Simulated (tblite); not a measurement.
Compound: C₈H₇NO.
SMILES with atom numbers: `[cH:1]1[cH:2][o:3][c:4](-[n:5]2[cH:6][cH:7][cH:8][cH:9]2)[cH:10]1` (hydrogens: H11 on C1; H12 on C2; H13 on C6; H14 on C7; H15 on C8; H16 on C9; H17 on C10)

Computed geometry: GFN2-xTB, gas phase.

Problem. What internal coordinates does the optimisation give?

Solution. 
| bond | length (Å) | order |
| --- | --- | --- |
| C1–C2 | 1.357 | aromatic |
| C2–O3 | 1.351 | aromatic |
| O3–C4 | 1.348 | aromatic |
| C4–N5 | 1.378 | single |
| N5–C6, N5–C9 | 1.369 | aromatic |
| C6–C7, C8–C9 | 1.364 | aromatic |
| C7–C8 | 1.413 | aromatic |
| C4–C10 | 1.368 | aromatic |
| C1–C10 | 1.417 | aromatic |
| C1–H11 | 1.070 | single |
| C2–H12 | 1.071 | single |
| C6–H13, C9–H16 | 1.071 | single |
| C7–H14, C8–H15 | 1.072 | single |
| C10–H17 | 1.069 | single |

Bonds in one row agree within 0.01 Å and their mean is given. Orders are formal, as drawn. A selection of angles:
| angle | degrees |
| --- | --- |
| C2–C1–C10 | 106.3 |
| C1–C2–O3 | 110.6 |
| C2–O3–C4 | 106.9 |
| O3–C4–N5 | 118.0 |
| O3–C4–C10 | 110.6 |
| N5–C4–C10 | 131.4 |
| C4–N5–C6 | 125.5 |
| C6–N5–C9 | 108.6 |
| N5–C6–C7 | 108.4 |
| C6–C7–C8 | 107.3 |
| C1–C10–C4 | 105.6 |

Dihedral angles: O3–C4–N5–C6 0° (synperiplanar).

The 6 C–C bonds span 1.357 Å (C1–C2, aromatic) to 1.417 Å (C1–C10, aromatic), a spread of 0.060 Å. The 5-membered ring N5–C6–C7–C8–C9 has internal angles of 107.3° to 108.6°; it is planar, 0.00 Å rms from its mean plane, widest ring torsion 0°. N5 (pyrrole-type nitrogen) is planar (angles 125.8°, 125.5° and 108.6°, sum 360.0°, 0.00 Å off the plane of its three neighbours). The 10 heavy atoms lie in one plane (0.002 Å rms). The 5-membered ring C1–C2–O3–C4–C10 has internal angles of 105.6° to 110.6°; it is planar, 0.00 Å rms from its mean plane, widest ring torsion 0°. Of the pairs four or more bonds apart, O3···H13 is among the closest relative to their van der Waals radii: 2.54 Å, 93 % of the sum of Bondi's values.

Point group: Cs (every atom within 0.08 Å of its image). Its GFN2-xTB frequencies are all real (lowest 44 cm⁻¹). The numbers are those of one conformer.

Wall-clock times with 17 atoms in the input: GFN2-xTB harmonic vibrations run, 1.2 s; GFN2-xTB geometry optimisation, 1.3 s. They ran on one thread of AMD EPYC 7R43. The times give a sense of scale, and aren't a controlled comparison. The hosts were shared with other jobs.
